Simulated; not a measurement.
**Molecular dynamics, step by step**

CH₇BF₂Si, closed shell, PBE0-D4/def2-SVP. Settings (timestep in fs, temperature in K, friction in 1/fs; T counts 36 degrees of freedom, while the starting velocities carry no drift of the centre of mass, so T starts below the set value):

```yaml
hamiltonian: {xc: pbe0, dispersion: d4}
md: {n_steps: 80, timestep: 0.25, temperature: 200, ensemble: nvt_langevin, seed: 888, friction: 0.002, initial_velocities: maxwell_boltzmann}
```

Start, the saddle point found with PBE0-D4 in triple zeta (not stationary at another level):

```
12
angstrom
B -0.5038 -0.2728 -0.5407
C 0.8238 0.6681 -1.2676
F -0.3871 -1.5479 -1.0012
F -1.6582 0.3996 -0.7991
H 0.4581 0.2922 0.0658
Si -0.4030 -0.4351 1.6674
H 0.3975 0.5008 -2.2603
H 1.8198 0.2280 -1.2247
H 0.8441 1.7381 -1.0618
H 0.7825 -1.1658 2.1890
H -1.6264 -1.2585 1.8372
H -0.5471 0.8532 2.3959
```

```json
{"step": "0", "time (fs)": "0.00", "potential energy less the start (meV)": "0.0", "kinetic energy (meV)": "284.4", "T (K)": "183"}
{"step": "5", "time (fs)": "1.25", "potential energy less the start (meV)": "12.9", "kinetic energy (meV)": "263.4", "T (K)": "170"}
{"step": "10", "time (fs)": "2.50", "potential energy less the start (meV)": "52.3", "kinetic energy (meV)": "225.6", "T (K)": "145"}
{"step": "15", "time (fs)": "3.75", "potential energy less the start (meV)": "81.3", "kinetic energy (meV)": "201.0", "T (K)": "130"}
{"step": "20", "time (fs)": "5.00", "potential energy less the start (meV)": "84.2", "kinetic energy (meV)": "193.1", "T (K)": "124"}
{"step": "25", "time (fs)": "6.25", "potential energy less the start (meV)": "57.0", "kinetic energy (meV)": "226.0", "T (K)": "146"}
{"step": "30", "time (fs)": "7.50", "potential energy less the start (meV)": "-1.7", "kinetic energy (meV)": "289.7", "T (K)": "187"}
{"step": "35", "time (fs)": "8.75", "potential energy less the start (meV)": "-87.4", "kinetic energy (meV)": "364.1", "T (K)": "235"}
{"step": "40", "time (fs)": "10.00", "potential energy less the start (meV)": "-188.0", "kinetic energy (meV)": "458.4", "T (K)": "296"}
{"step": "45", "time (fs)": "11.25", "potential energy less the start (meV)": "-270.9", "kinetic energy (meV)": "558.8", "T (K)": "360"}
{"step": "50", "time (fs)": "12.50", "potential energy less the start (meV)": "-298.2", "kinetic energy (meV)": "593.4", "T (K)": "383"}
{"step": "55", "time (fs)": "13.75", "potential energy less the start (meV)": "-334.8", "kinetic energy (meV)": "616.4", "T (K)": "397"}
{"step": "60", "time (fs)": "15.00", "potential energy less the start (meV)": "-511.1", "kinetic energy (meV)": "802.9", "T (K)": "518"}
{"step": "65", "time (fs)": "16.25", "potential energy less the start (meV)": "-691.0", "kinetic energy (meV)": "958.6", "T (K)": "618"}
{"step": "70", "time (fs)": "17.50", "potential energy less the start (meV)": "-723.7", "kinetic energy (meV)": "1002.8", "T (K)": "647"}
{"step": "75", "time (fs)": "18.75", "potential energy less the start (meV)": "-699.2", "kinetic energy (meV)": "964.8", "T (K)": "622"}
{"step": "80", "time (fs)": "20.00", "potential energy less the start (meV)": "-737.6", "kinetic energy (meV)": "973.6", "T (K)": "628"}
```

Step 10, positions (Å) and forces (eV/Å):

```json
{"atom": "B1", "x": "-0.505", "y": "-0.276", "z": "-0.531", "Fx": "0.185", "Fy": "-0.165", "Fz": "0.181"}
{"atom": "C2", "x": "0.830", "y": "0.674", "z": "-1.260", "Fx": "0.414", "Fy": "-0.802", "Fz": "-0.471"}
{"atom": "F3", "x": "-0.396", "y": "-1.550", "z": "-1.013", "Fx": "0.111", "Fy": "0.221", "Fz": "0.118"}
{"atom": "F4", "x": "-1.653", "y": "0.395", "z": "-0.794", "Fx": "-0.127", "Fy": "0.131", "Fz": "-0.036"}
{"atom": "H5", "x": "0.472", "y": "0.328", "z": "0.075", "Fx": "-0.162", "Fy": "-0.156", "Fz": "-0.456"}
{"atom": "Si6", "x": "-0.403", "y": "-0.434", "z": "1.667", "Fx": "-0.414", "Fy": "0.104", "Fz": "0.329"}
{"atom": "H7", "x": "0.391", "y": "0.479", "z": "-2.267", "Fx": "0.155", "Fy": "-0.131", "Fz": "0.431"}
{"atom": "H8", "x": "1.860", "y": "0.237", "z": "-1.222", "Fx": "-0.668", "Fy": "0.331", "Fz": "-0.030"}
{"atom": "H9", "x": "0.825", "y": "1.751", "z": "-1.144", "Fx": "0.091", "Fy": "0.532", "Fz": "0.296"}
{"atom": "H10", "x": "0.792", "y": "-1.169", "z": "2.208", "Fx": "-0.105", "Fy": "0.125", "Fz": "-0.038"}
{"atom": "H11", "x": "-1.648", "y": "-1.289", "z": "1.906", "Fx": "0.463", "Fy": "0.379", "Fz": "-0.116"}
{"atom": "H12", "x": "-0.549", "y": "0.918", "z": "2.374", "Fx": "0.058", "Fy": "-0.569", "Fz": "-0.209"}
```

Last step (80):

```
12
angstrom
B -0.6371 -0.4396 -0.3087
C 0.9404 0.7589 -1.3043
F -0.4385 -1.5387 -1.0774
F -1.6184 0.3860 -0.7716
H 0.6554 0.5497 -0.1241
Si -0.4308 -0.4347 1.6710
H 0.3580 0.1533 -1.9849
H 1.9788 0.4353 -1.2950
H 0.8107 1.8439 -1.3604
H 0.8490 -0.9581 2.2822
H -1.6066 -1.2363 2.2896
H -0.5527 0.9943 2.2329
```

The run took about 76 s on 8 CPU threads of an AMD EPYC 7R43 (shared host).
